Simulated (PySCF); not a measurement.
Several orderings of computed values.

All species are isolated and taken at one optimised geometry (atoms past krypton carry core potentials, spin–orbit coupling is left out). Electronic properties by PySCF.

The conformers computed, where there is a choice (atom-mapped SMILES and torsion angles):
- `[O:1]=[CH:2][c:3]1[cH:4][cH:5][c:6]([Cl:7])[cH:8][cH:9]1`: O1–C2–C3–C4 -1°
- `[CH2:1]=[CH:2][CH2:3][C:4](=[CH2:5])[C:6](=[O:7])[C:8]([F:9])([F:10])[F:11]`: C1–C2–C3–C4 -116°, C2–C3–C4–C5 19°, C3–C4–C6–O7 1°, C4–C6–C8–F9 60°
- `[CH3:1][S:2][CH2:3][c:4]1[cH:5][cH:6][cH:7][o:8]1`: C1–S2–C3–C4 75°, S2–C3–C4–C5 100°
- `[O:1]=[CH:2][c:3]1[cH:4][cH:5][cH:6][c:7]([Cl:8])[cH:9]1`: O1–C2–C3–C4 0°

The conformers of `C=C[C@@H]1[O][GeH2][O][C@H]1C#N` and `CN1CCN(C)C1=O` aren't listed.

(1) Rank by dipole moment, highest first (CAM-B3LYP/def2-SVPD at PBE0-D3(BJ)/def2-SVP geometries).
A. `CP(C)(C)=S`
B. `CSCC1=CC=CO1`
C. `c1cc(ccc1Cl)C=O`
D. `C1=CSN=C1`
E. `C=CCC(=C)C(=O)C(F)(F)F`
F. `O=CC1=CC=CC(Cl)=C1`

(2) Give the two extremes of that set in atomic units.

(3) Rank by lowest triplet excitation (Tamm–Dancoff), highest first (TDA CAM-B3LYP/def2-SVPD at PBE0-D3(BJ)/def2-SVP geometries).
A. `CSCc1ccco1`
B. `O=Cc1cccc(Cl)c1`
C. `c1cnsc1`
D. `CP(C)(C)=S`
E. `CN1CCN(C)C1=O`
F. `C=C[C@@H]1[O][GeH2][O][C@H]1C#N`

(4) Rank by vertical ionisation energy, highest first (ΔSCF CAM-B3LYP/def2-SVPD at PBE0-D3(BJ)/def2-SVP geometries).
A. `c1cnsc1`
B. `N1(C(=O)N(C)CC1)C`
C. `C=C[C@@H]1[O][GeH2][O][C@H]1C#N`
D. `c1cc(Cl)cc(C=O)c1`
E. `CP(C)(C)=S`

(5) Give the two extremes of that set in kJ/mol.

(6) Rank by lowest singlet excitation, highest first (TDDFT CAM-B3LYP/def2-SVPD at PBE0-D3(BJ)/def2-SVP geometries).
A. `CN1CCN(C)C1=O`
B. `[CH3][Nb+]1234([CH3])(=[O])<-[cH]5[cH]->1[cH]->2[cH-]->3[cH]->45`
C. `C=C[C@@H]1[O][GeH2][O][C@H]1C#N`
D. `CSCc1ccco1`
E. `O=Cc1cc(Cl)ccc1`
F. `c1cnsc1`
G. `CP(C)(=S)C`

(7) By how much do the two ends of that ranking differ?

(8) Rank by HOMO–LUMO gap, lowest first (CAM-B3LYP/def2-SVPD at PBE0-D3(BJ)/def2-SVP geometries).
A. `C=C[C@@H]1[O][GeH2][O][C@H]1C#N`
B. `C(C(F)(F)F)(=O)C(=C)CC=C`
C. `CN1CCN(C)C1=O`
D. `O=Cc1cccc(Cl)c1`

(9) Rank by electronic spatial extent ⟨r²⟩ about the centre of nuclear charge, lowest first (CAM-B3LYP/def2-SVPD at PBE0-D3(BJ)/def2-SVP geometries).
A. `O=Cc1cccc(Cl)c1`
B. `O=Cc1ccc(Cl)cc1`
C. `CP(C)(C)=S`
D. `C=CCC(=C)C(=O)C(F)(F)F`
E. `c1cnsc1`
F. `S(Cc1ccco1)C`

Results:

(1) A (5.16 D), E (3.25 D), D (2.53 D), C (2.27 D), F (2.00 D), B (1.36 D).

(2) `CSCc1ccco1`: 0.53 au; `CP(C)(C)=S`: 2.03 au.

(3) E (6.03 eV), D (5.53 eV), F (4.38 eV), C (4.13 eV), A (3.85 eV), B (3.34 eV).

(4) C (10.18 eV), A (9.81 eV), D (9.49 eV), B (8.57 eV), E (8.36 eV).

(5) `CP(C)(C)=S`: 807 kJ/mol; `C=C[C@@H]1[O][GeH2][O][C@H]1C#N`: 983 kJ/mol.

(6) C (6.79 eV), A (6.16 eV), G (5.94 eV), F (5.73 eV), D (5.25 eV), B (4.18 eV), E (3.87 eV).

(7) By 2.92 eV, between `C=C[C@@H]1[O][GeH2][O][C@H]1C#N` and `O=Cc1cccc(Cl)c1`.

(8) D (7.64 eV), B (7.84 eV), C (9.09 eV), A (9.61 eV).

(9) E (376 bohr²), C (722 bohr²), F (1263 bohr²), A (1588 bohr²), B (1670 bohr²), D (2098 bohr²).

Run times: 9 timed runs behind this (TDDFT CAM-B3LYP/def2-SVPD; inputs of 8 to 20 atoms) took 59 s to 8.4 min of wall time each (median 2.5 min), on 1 to 2 threads of various Intel Xeon processors (where recorded). Some hosts were shared with other jobs.
